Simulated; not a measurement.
Task: These are the eigenvalues of the occupied orbitals of an atom or ion with whole-number occupations (eV). Calculated with a radial shooting solver on a logarithmic mesh with Libxc functionals: scalar-relativistic Kohn-Sham, SCAN, spin-polarised, spherical densities, finite nucleus; meta-GGA in the generalised Kohn-Sham scheme; Fermi nuclear charge, rms radius of each element as measured or else 0.836 A^(1/3) + 0.57 fm.

orbital  eigenvalue
1s up     -217491.5
1s down   -217491.5
2s up     -45380.39
2s down   -45380.33
2p up     -32893.75
2p down   -32893.68
3s up     -12336.02
3s down   -12335.97
3p up     -9020.939
3p down   -9020.890
3d up     -7193.339
3d down   -7193.272
4s up     -3634.474
4s down   -3634.370
4p up     -2563.629
4p down   -2563.561
4d up     -1867.022
4d down   -1866.936
4f up     -1246.450
4f down   -1246.358
5s up     -1004.293
5s down   -1004.084
5p up     -645.2369
5p down   -645.1227
5d up     -386.1036
5d down   -386.0001
6s up     -216.9420
6s down   -216.2384
5f up     -152.7022
5f down   -152.4941
6p up     -114.8233
6p down   -113.8433
6d up      -42.0795
6d down    -41.3150
7s up      -33.8026
7s down    -32.9772
7p up      -13.6853
7p down    -12.4796
6f up       -0.4207

Which element is it, and in what charge state? The configuration may be excited. Open shells, if any, are filled with parallel spins first.

Result: Z = 117, tennessine, charge 0: Ts in [Rn] 5f14 6d9 7s2 7p5 6f1. The list shows which subshells hold electrons but not how many an open one holds; the 1s level, -7992.7 hartree, gives Z - s = 126.4 by -(Z - s)^2/2, which with screening and relativity narrows Z to a few neighbours, and the depths of the outer levels then fix element, charge and occupations together.

Cost: the calculation behind this needed 0.38 s on one thread (processor not recorded).
